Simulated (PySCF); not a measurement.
**Radial density of Cm³⁺ (curium, charge +3)**

r2SCAN, [Rn] 5f7, high-spin 8S determinant. Computed with PySCF 2.14 in cc-pVDZ-X2C (9s8p6d4f1g, 100 functions), with scalar relativity by spin-free X2C-1e.

```csv
r (bohr),4πr²ρ (e/bohr),4πr²(ρα − ρβ)
0.0110,134.7,0.0017
0.0186,125.6,0.0040
0.0312,179.3,0.0061
0.0525,170.6,0.0095
0.0884,166.5,0.1784
0.149,149.4,1.0696
0.250,132.6,1.6191
0.421,68.03,0.0543
0.707,41.69,5.2610
1.19,17.04,5.7527
2.00,4.772,1.0923
3.37,0.1709,0.0338
5.66,0.0003959,0.0002
```

Densities and radii are taken from the X2C orbitals without a picture-change correction, which distorts them close to the nucleus.

Spin-orbit coupling, which splits the p, d and f shells strongly at this Z, is absent.
